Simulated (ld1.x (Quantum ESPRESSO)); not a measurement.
## chromium (Cr): TM pseudisation with PBE, scalar-relativistic reference atom.

ld1.x (Quantum ESPRESSO) 7.5 was run on this input:

```
&input
   title='Cr', zed=24., rel=1, dft='PBE', iswitch=3,
   config='[Ar] 3d4.5 4s0 4p0',
   nld=3, rlderiv=2.70, eminld=-3.0, emaxld=5.0, deld=0.02
 /
 &inputp
   pseudotype=2, tm=.true., lloc=-1, rcloc=2.05,
   nlcc=.false.,
   file_pseudopw='Cr.UPF', file_wfcaegen='ae.wfc', file_wfcncgen='nc.wfc', file_beta='beta', file_chi='chi'
 /
3
4S  1  0   0.00   0.00  2.20  2.20  0.0
4P  2  1   0.00   0.00  2.50  2.50  0.0
3D  3  2   4.50   0.00  1.70  1.70  0.0
 &test
   configts(1)='3d4.5 4s0 4p0'
 /
```

Command:

```bash
ld1.x < Cr.in > Cr.out
```

Output (shortened: banner, matrices, multipoles, cross overlaps and the repeated all-electron block are left out):

```
Program LD1 v.7.5
     --------------------------- All-electron run ----------------------------

     Cr
     scalar relativistic calculation

     atomic number is 24.00
     dft =PBE   lsd =0 sic =0 latt =0  beta=0.20 tr2=1.0E-14
     Exchange-correlation= PBE
                           (   1   4   3   4   0   0   0)
     mesh =1183 r(mesh) =  99.18097 a.u. xmin = -7.00 dx = 0.01250
     1 Ry =  13.60569312 eV, c = 137.03599908

     n l     nl                  e(Ry)          e(Ha)          e(eV)
     1 0     1S 1( 2.00)      -433.2442      -216.6221     -5894.5879
     2 0     2S 1( 2.00)       -50.0284       -25.0142      -680.6715
     2 1     2P 1( 6.00)       -42.2051       -21.1025      -574.2295
     3 0     3S 1( 2.00)        -6.4356        -3.2178       -87.5604
     3 1     3P 1( 6.00)        -4.3349        -2.1674       -58.9790
     3 2     3D 1( 4.50)        -1.1683        -0.5842       -15.8960
     4 0     4S 1( 0.00)        -1.0334        -0.5167       -14.0595
     4 1     4P 1( 0.00)        -0.6969        -0.3484        -9.4814

     final scf error:  7.8E-15 reached in  26 iterations

     Etot =   -2100.080758 Ry,   -1050.040379 Ha,  -28573.054331 eV

     Ekin =    2121.389220 Ry,    1060.694610 Ha,   28862.970726 eV
     Encl =   -4989.649958 Ry,   -2494.824979 Ha,  -67887.646124 eV
     Eh   =     864.805079 Ry,     432.402540 Ha,   11766.272520 eV
     Exc  =     -96.625100 Ry,     -48.312550 Ha,   -1314.651453 eV

     normalization and overlap integrals

     s(1S/1S) =  1.000000  <r> =   0.0636  <r2> =    0.0054  r(max) =   0.0417
     s(2S/2S) =  1.000000  <r> =   0.2931  <r2> =    0.1015  r(max) =   0.2428
     s(2P/2P) =  1.000000  <r> =   0.2598  <r2> =    0.0831  r(max) =   0.1988
     s(3S/3S) =  1.000000  <r> =   0.9010  <r2> =    0.9376  r(max) =   0.7764
     s(3P/3P) =  1.000000  <r> =   0.9630  <r2> =    1.0946  r(max) =   0.7961
     s(3D/3D) =  1.000000  <r> =   1.3098  <r2> =    2.2633  r(max) =   0.8369
     s(4S/4S) =  1.000000  <r> =   2.8649  <r2> =    9.3301  r(max) =   2.4521
     s(4P/4P) =  1.000000  <r> =   3.4998  <r2> =   13.9701  r(max) =   2.9950

     ------------------------ End of All-electron run ------------------------

     --------------------- Generating NC pseudopotential ---------------------

      Generating local potential from pseudized AE potential:
      Matching radius rcloc =   2.0500

      Local pseudo, rcloc= 2.058 Estimated cut-off energy=     5.47 Ry

      Wfc   4S  rcut= 2.219  Using Troullier-Martins method

      Wfc   4P  rcut= 2.514  Using Troullier-Martins method

      Wfc   3D  rcut= 1.685  Using Troullier-Martins method

     ------------------- End of pseudopotential generation -------------------

     Computing logarithmic derivative in   2.69316
     Computing logarithmic derivative in   2.69316
     Computing the partial wave expansion
     R is outside the sphere for l=    0 j= 0.00
     R is outside the sphere for l=    1 j= 0.00
     R is outside the sphere for l=    2 j= 0.00

     ---------------------- Testing the pseudopotential ----------------------

     Cr
     scalar relativistic calculation

     atomic number is 24.00   valence charge is  6.00
     dft =PBE   lsd =0 sic =0 latt =0  beta=0.20 tr2=1.0E-14
     mesh =1183 r(mesh) =  99.18097 xmin = -7.00 dx = 0.01250

     n l     nl             e AE (Ry)        e PS (Ry)    De AE-PS (Ry)
     3 2     3D   1( 4.50)       -1.16834       -1.16834        0.00000
     1 0     4S   1( 0.00)       -1.03335       -1.03335        0.00000
     2 1     4P   1( 0.00)       -0.69687       -0.69687       -0.00000

     eps = 6.0E-16  iter =  4

     Etot =   -2100.080758 Ry,   -1050.040379 Ha,  -28573.054331 eV
     Etotps =   -18.105465 Ry,      -9.052732 Ha,    -246.337396 eV

     Ekin =      37.350879 Ry,      18.675440 Ha,     508.184598 eV
     Encl =     -43.284218 Ry,     -21.642109 Ha,    -588.911794 eV
     Ehrt =      14.059719 Ry,       7.029860 Ha,     191.292225 eV
     Ecxc =      -4.216778 Ry,      -2.108389 Ha,     -57.372187 eV
     Epseu=     -22.015067 Ry,     -11.007533 Ha,    -299.530239 eV

     ---------------------- End of pseudopotential test ----------------------
```

Generation and configuration tests took about 1.4 s on one core of a shared server CPU.

Transferability test of the new file with ld1.x, input:

```
&input
   title='Cr', zed=24., rel=1, dft='PBE', iswitch=2,
   config='[Ar] 3d4.5 4s0 4p0'
 /
 &test
   file_pseudo='Cr.UPF', nconf=8,
   configts(1)='3d4.5 4s0 4p0',
   configts(2)='3d5 4s1 4p0',
   configts(3)='3d5 4s0 4p0',
   configts(4)='3d4 4s0 4p0',
   configts(5)='3d5 4s0.5 4p0',
   configts(6)='3d4 4s1 4p0',
   configts(7)='3d2 4s0 4p0',
   configts(8)='3d4 4s1 4p1'
 /
```

```bash
ld1.x < Cr.test.in > Cr.test.out
```

Pseudopotential blocks of its output, shortened (energy terms left out; the distinct warnings before each block abridged to one line each):

```
     ---------------------- Testing the pseudopotential ----------------------

     n l     nl             e AE (Ry)        e PS (Ry)    De AE-PS (Ry)
     3 2     3D   1( 4.50)       -1.16834       -1.16834        0.00000
     1 0     4S   1( 0.00)       -1.03335       -1.03335        0.00000
     2 1     4P   1( 0.00)       -0.69687       -0.69687       -0.00000

     eps = 6.5E-16  iter =  4

     Etot =   -2100.080758 Ry,   -1050.040379 Ha,  -28573.054331 eV
     Etotps =   -18.105465 Ry,      -9.052732 Ha,    -246.337396 eV

     ---------------------- End of pseudopotential test ----------------------

          ---------------------- Testing the pseudopotential ----------------------

     n l     nl             e AE (Ry)        e PS (Ry)    De AE-PS (Ry)
     3 2     3D   1( 5.00)       -0.21409       -0.21855        0.00445
     1 0     4S   1( 1.00)       -0.29450       -0.30334        0.00884  !
     2 1     4P   1( 0.00)       -0.07265       -0.07553        0.00288

     eps = 6.9E-15  iter = 34

     Etot =   -2101.058399 Ry,   -1050.529200 Ha,  -28586.355814 eV
     Etotps =   -19.092551 Ry,      -9.546275 Ha,    -259.767389 eV
     dEtot_ae =      -0.977641 Ry
     dEtot_ps =      -0.987086 Ry,   Delta E=       0.009445 Ry

     ---------------------- End of pseudopotential test ----------------------

          ---------------------- Testing the pseudopotential ----------------------

     n l     nl             e AE (Ry)        e PS (Ry)    De AE-PS (Ry)
     3 2     3D   1( 5.00)       -0.72577       -0.72551       -0.00025
     1 0     4S   1( 0.00)       -0.73147       -0.73923        0.00777  !
     2 1     4P   1( 0.00)       -0.44104       -0.44635        0.00531  !

     eps = 1.9E-15  iter =  9

     Etot =   -2100.551196 Ry,   -1050.275598 Ha,  -28579.454958 eV
     Etotps =   -18.575615 Ry,      -9.287807 Ha,    -252.734114 eV
     dEtot_ae =      -0.470437 Ry
     dEtot_ps =      -0.470150 Ry,   Delta E=      -0.000287 Ry

     ---------------------- End of pseudopotential test ----------------------

          ---------------------- Testing the pseudopotential ----------------------

     n l     nl             e AE (Ry)        e PS (Ry)    De AE-PS (Ry)
     3 2     3D   1( 4.00)       -1.67988       -1.68635        0.00647  !
     1 0     4S   1( 0.00)       -1.37009       -1.36338       -0.00671  !
     2 1     4P   1( 0.00)       -0.98872       -0.98186       -0.00686  !

     eps = 9.3E-15  iter =  9

     Etot =   -2099.371357 Ry,   -1049.685678 Ha,  -28563.402430 eV
     Etotps =   -17.394730 Ry,      -8.697365 Ha,    -236.667362 eV
     dEtot_ae =       0.709402 Ry
     dEtot_ps =       0.710734 Ry,   Delta E=      -0.001333 Ry

     ---------------------- End of pseudopotential test ----------------------

          ---------------------- Testing the pseudopotential ----------------------

     n l     nl             e AE (Ry)        e PS (Ry)    De AE-PS (Ry)
     3 2     3D   1( 5.00)       -0.45608       -0.46015        0.00407
     1 0     4S   1( 0.50)       -0.50443       -0.51480        0.01036  !
     2 1     4P   1( 0.00)       -0.24687       -0.25244        0.00557  !

     eps = 9.4E-15  iter = 40

     Etot =   -2100.859459 Ry,   -1050.429729 Ha,  -28583.649091 eV
     Etotps =   -18.888667 Ry,      -9.444333 Ha,    -256.993401 eV
     dEtot_ae =      -0.778700 Ry
     dEtot_ps =      -0.783202 Ry,   Delta E=       0.004501 Ry

     ---------------------- End of pseudopotential test ----------------------

          ---------------------- Testing the pseudopotential ----------------------

     n l     nl             e AE (Ry)        e PS (Ry)    De AE-PS (Ry)
     3 2     3D   1( 4.00)       -1.01463       -1.02946        0.01483  !
     1 0     4S   1( 1.00)       -0.83821       -0.84506        0.00685  !
     2 1     4P   1( 0.00)       -0.51648       -0.51994        0.00347

     eps = 4.3E-15  iter = 30

     Etot =   -2100.471365 Ry,   -1050.235683 Ha,  -28578.368807 eV
     Etotps =   -18.496262 Ry,      -9.248131 Ha,    -251.654471 eV
     dEtot_ae =      -0.390607 Ry
     dEtot_ps =      -0.390798 Ry,   Delta E=       0.000191 Ry

     ---------------------- End of pseudopotential test ----------------------

          Warning: n=1, l=0 expected 0 nodes, found 1
     ---------------------- Testing the pseudopotential ----------------------

     n l     nl             e AE (Ry)        e PS (Ry)    De AE-PS (Ry)
     3 2     3D   1( 2.00)       -4.26285       -4.31007        0.04722  !
     1 0     4S   1( 0.00)       -2.99021       -3.65326        0.66305  !
     2 1     4P   1( 0.00)       -2.44832       -2.48382        0.03550  !

     eps = 6.5E-15  iter = 12

     Etot =   -2093.556959 Ry,   -1046.778479 Ha,  -28484.293517 eV
     Etotps =   -11.517215 Ry,      -5.758607 Ha,    -156.699686 eV
     dEtot_ae =       6.523799 Ry
     dEtot_ps =       6.588250 Ry,   Delta E=      -0.064451 Ry

     ---------------------- End of pseudopotential test ----------------------

          ---------------------- Testing the pseudopotential ----------------------

     n l     nl             e AE (Ry)        e PS (Ry)    De AE-PS (Ry)
     3 2     3D   1( 4.00)       -0.54691       -0.56273        0.01582  !
     1 0     4S   1( 1.00)       -0.42770       -0.43325        0.00555  !
     2 1     4P   1( 1.00)       -0.15520       -0.15693        0.00173

     eps = 2.6E-15  iter = 20

     Etot =   -2100.800717 Ry,   -1050.400359 Ha,  -28582.849872 eV
     Etotps =   -18.828566 Ry,      -9.414283 Ha,    -256.175696 eV
     dEtot_ae =      -0.719959 Ry
     dEtot_ps =      -0.723102 Ry,   Delta E=       0.003143 Ry

     ---------------------- End of pseudopotential test ----------------------
```
